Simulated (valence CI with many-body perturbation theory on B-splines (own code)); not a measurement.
**E1 transitions of Rf⁹¹⁺**

Level of theory: valence CI with perturbative core correlation (CI+MBPT): three valence electrons over a frozen Dirac-Fock core [Ne], radial functions for each j: 11 s, 11 p, 10 d, 8 f, 5 g, 2 h, with the one-electron correlation potential Σ1 (screened to all orders), the two-electron term Σ2, the three-electron term Σ3, Breit, model QED; selected single and double excitations, second order for the rest, scaled by the run's own slope (own B-spline code, finite nucleus).

No measured spectrum was set against this ion. As an estimate, large intervals hold to a few tenths of a per cent, small ones and those within an open d or f shell to about a per cent.

Lines 151 to 200 of 569 in falling wavelength, among levels below 8726.8 eV, chosen from the strongest by gf and those to the six lowest levels. Wavelengths and rates use the calculated energies. Electric multipoles are in the length gauge, E1 and E2 with the static RPA response of the core. Weak lines are less certain than strong ones. Lines between different terms over intervals too small for the method are left out, as are lines whose strength nearly cancels. The highest levels of a list are the least certain.

Levels are named by their leading jj configuration (3d3/2^4 stands for four electrons in 3d with j = 3/2), which in mixed levels can hold well under half, so a name can repeat and another be missing. Letters in brackets count levels of one name in rising energy.

| λ vac (Å) | Upper | Lower | A (s⁻¹) | S (a.u.) with core polarisation | S without |
| --- | --- | --- | --- | --- | --- |
| 16.42 | (3d3/2 3d5/2^2) J=9/2 | (3p3/2 3d3/2 3d5/2) J=9/2 [a] | 8.64e+11 | 1.89e-02 | 1.90e-02 |
| 16.42 | (3p1/2 3d5/2^2) J=9/2 | (3p1/2 3p3/2 3d5/2) J=9/2 | 7.27e+11 | 1.59e-02 | 1.60e-02 |
| 16.40 | (3p1/2 3d5/2^2) J=5/2 | (3p1/2 3p3/2 3d5/2) J=5/2 [a] | 1.73e+12 | 2.26e-02 | 2.28e-02 |
| 16.37 | (3s 3p1/2 3d5/2) J=5/2 [b] | (3s 3p1/2 3p3/2) J=5/2 | 3.44e+11 | 4.47e-03 | 4.51e-03 |
| 16.35 | (3s 3d5/2^2) J=5/2 | (3s 3p3/2 3d5/2) J=5/2 [a] | 2.33e+12 | 3.01e-02 | 3.04e-02 |
| 16.32 | (3d3/2 3d5/2^2) J=5/2 [b] | (3p3/2 3d3/2 3d5/2) J=5/2 [b] | 6.30e+11 | 8.11e-03 | 8.18e-03 |
| 16.31 | (3s 3d5/2^2) J=3/2 | (3s 3p3/2 3d5/2) J=3/2 [a] | 1.35e+12 | 1.16e-02 | 1.17e-02 |
| 16.29 | (3s 3p1/2 3d5/2) J=3/2 | (3s 3p1/2 3p3/2) J=5/2 | 4.32e+10 | 3.68e-04 | 3.72e-04 |
| 16.27 | (3s 3d3/2 3d5/2) J=9/2 | (3s 3p3/2 3d3/2) J=7/2 | 1.71e+12 | 3.63e-02 | 3.66e-02 |
| 16.15 | (3s 3d5/2^2) J=9/2 | (3s 3p3/2 3d5/2) J=9/2 | 1.03e+12 | 2.15e-02 | 2.17e-02 |
| 16.00 | (3s 3p3/2 3d5/2) J=7/2 [b] | (3s 3p3/2^2) J=5/2 | 9.04e+11 | 1.46e-02 | 1.47e-02 |
| 15.98 | (3p3/2 3d5/2^2) J=7/2 [b] | (3p3/2^2 3d5/2) J=7/2 | 1.28e+12 | 2.06e-02 | 2.08e-02 |
| 15.87 | (3p3/2 3d5/2^2) J=3/2 [b] | (3p3/2^2 3d5/2) J=1/2 | 7.31e+11 | 5.76e-03 | 5.81e-03 |
| 15.76 | (3s 3p1/2 3d5/2) J=5/2 [b] | (3s 3p1/2 3p3/2) J=3/2 [a] | 4.79e+09 | 5.55e-05 | 5.60e-05 |
| 15.68 | (3s 3p1/2 3d5/2) J=3/2 | (3s 3p1/2 3p3/2) J=3/2 [a] | 1.48e+11 | 1.13e-03 | 1.14e-03 |
| 13.55 | (3s^2 4f5/2) J=5/2 | (3s 3p1/2 4p1/2) J=3/2 | 9.58e+11 | 7.06e-03 | 7.08e-03 |
| 13.45 | (3s 3p1/2 4d3/2) J=3/2 [b] | (3s 3p1/2 4p1/2) J=1/2 [b] | 6.27e+12 | 3.01e-02 | 3.02e-02 |
| 13.42 | (3s 3p1/2 4p3/2) J=3/2 [b] | (3s 3p1/2 4s) J=1/2 [b] | 7.18e+12 | 3.43e-02 | 3.44e-02 |
| 13.42 | (3s 3p1/2 4d3/2) J=1/2 | (3s 3p1/2 4p1/2) J=1/2 [b] | 1.00e+13 | 2.39e-02 | 2.40e-02 |
| 13.39 | (3s 3p1/2 4p3/2) J=1/2 | (3s 3p1/2 4s) J=1/2 [b] | 1.11e+13 | 2.64e-02 | 2.65e-02 |
| 13.30 | (3s 3p1/2 4p3/2) J=5/2 | (3s 3p1/2 4s) J=3/2 | 1.04e+13 | 7.23e-02 | 7.24e-02 |
| 13.23 | (3s^2 4d3/2) J=3/2 | (3s^2 4p1/2) J=1/2 | 1.22e+13 | 5.58e-02 | 5.59e-02 |
| 13.21 | (3s 3p1/2 4p3/2) J=3/2 [a] | (3s 3p1/2 4s) J=1/2 [a] | 1.30e+13 | 5.93e-02 | 5.95e-02 |
| 13.19 | (3s^2 4p3/2) J=3/2 | (3s^2 4s) J=1/2 | 1.38e+13 | 6.26e-02 | 6.28e-02 |
| 13.13 | (3s 3p1/2 4p3/2) J=3/2 [b] | (3s 3p1/2 4s) J=3/2 | 6.37e+12 | 2.85e-02 | 2.85e-02 |
| 13.11 | (3s 3p1/2 4d3/2) J=3/2 [a] | (3s 3p1/2 4p1/2) J=1/2 [a] | 1.19e+13 | 5.30e-02 | 5.32e-02 |
| 13.06 | (3s 3p1/2 4d3/2) J=5/2 | (3s 3p1/2 4p1/2) J=3/2 | 1.13e+13 | 7.46e-02 | 7.48e-02 |
| 13.05 | (3s 3p1/2 4d3/2) J=3/2 [b] | (3s 3p1/2 4p1/2) J=3/2 | 5.94e+12 | 2.61e-02 | 2.61e-02 |
| 12.82 | (3s^2 4d5/2) J=5/2 | (3s 3p1/2 4s) J=3/2 | 2.96e+12 | 1.85e-02 | 1.85e-02 |
| 7.284 | (3s^2 3p3/2) J=3/2 | (3s 3p1/2^2) J=1/2 | 3.12e+10 | 2.38e-05 | 2.40e-05 |
| 5.553 | (3p3/2 3d3/2 3d5/2) J=9/2 [a] | (3s 3d3/2 3d5/2) J=7/2 [b] | 4.04e+12 | 3.42e-03 | 3.46e-03 |
| 5.550 | (3p3/2^2 3d5/2) J=7/2 | (3s 3p3/2 3d5/2) J=5/2 [b] | 1.72e+13 | 1.16e-02 | 1.17e-02 |
| 5.530 | (3p3/2 3d3/2 3d5/2) J=7/2 [a] | (3s 3d3/2 3d5/2) J=7/2 [b] | 6.43e+12 | 4.29e-03 | 4.34e-03 |
| 5.513 | (3p3/2 3d3/2 3d5/2) J=3/2 [a] | (3s 3d3/2 3d5/2) J=3/2 [b] | 1.13e+13 | 3.73e-03 | 3.77e-03 |
| 5.511 | (3p3/2 3d3/2 3d5/2) J=5/2 [b] | (3s 3d3/2 3d5/2) J=3/2 [b] | 8.41e+12 | 4.17e-03 | 4.21e-03 |
| 5.511 | (3s 3p1/2 3p3/2) J=3/2 [a] | (3s^2 3p1/2) J=1/2 | 4.86e+11 | 1.61e-04 | 1.62e-04 |
| 5.509 | (3p3/2^2 3d3/2) J=1/2 | (3s 3p3/2 3d3/2) J=1/2 [b] | 3.04e+13 | 5.01e-03 | 5.07e-03 |
| 5.507 | (3s 3p3/2 3d3/2) J=5/2 [b] | (3s^2 3d3/2) J=3/2 | 5.07e+12 | 2.51e-03 | 2.54e-03 |
| 5.505 | (3p3/2 3d5/2^2) J=5/2 [a] | (3s 3d5/2^2) J=3/2 | 1.89e+13 | 9.34e-03 | 9.44e-03 |
| 5.494 | (3p3/2^2 3d5/2) J=1/2 | (3s 3p3/2 3d5/2) J=3/2 [b] | 2.93e+13 | 4.80e-03 | 4.85e-03 |
| 5.491 | (3s 3p3/2 3d5/2) J=5/2 [a] | (3s^2 3d5/2) J=5/2 | 1.01e+13 | 4.94e-03 | 4.99e-03 |
| 5.491 | (3p1/2 3p3/2 3d5/2) J=7/2 [a] | (3s 3p1/2 3d5/2) J=5/2 [b] | 3.05e+12 | 1.99e-03 | 2.01e-03 |
| 5.483 | (3p3/2 3d5/2^2) J=5/2 [a] | (3s 3d5/2^2) J=7/2 | 1.65e+13 | 8.07e-03 | 8.15e-03 |
| 5.483 | (3p3/2 3d3/2 3d5/2) J=5/2 [a] | (3s 3d3/2 3d5/2) J=5/2 [b] | 1.95e+13 | 9.53e-03 | 9.63e-03 |
| 5.480 | (3p3/2 3d3/2 3d5/2) J=5/2 [b] | (3s 3d3/2 3d5/2) J=5/2 [b] | 8.65e+12 | 4.21e-03 | 4.26e-03 |
| 5.477 | (3p3/2 3d3/2 3d5/2) J=9/2 [a] | (3s 3d3/2 3d5/2) J=7/2 [a] | 2.36e+13 | 1.91e-02 | 1.93e-02 |
| 5.477 | (3p3/2 3d5/2^2) J=7/2 [a] | (3s 3d5/2^2) J=7/2 | 1.10e+13 | 7.16e-03 | 7.24e-03 |
| 5.476 | (3p3/2^2 3d3/2) J=7/2 | (3s 3p3/2 3d3/2) J=5/2 [c] | 1.00e+14 | 6.49e-02 | 6.56e-02 |
| 5.474 | (3p3/2^2 3d5/2) J=7/2 | (3s 3p3/2 3d5/2) J=7/2 [b] | 1.52e+13 | 9.84e-03 | 9.94e-03 |
| 5.473 | (3p3/2^2 3d5/2) J=9/2 | (3s 3p3/2 3d5/2) J=7/2 [b] | 6.04e+13 | 4.89e-02 | 4.94e-02 |

Run time: the run behind this took 77 s on one thread of Arm Neoverse V1. The host was shared with other jobs, which can slow a run.
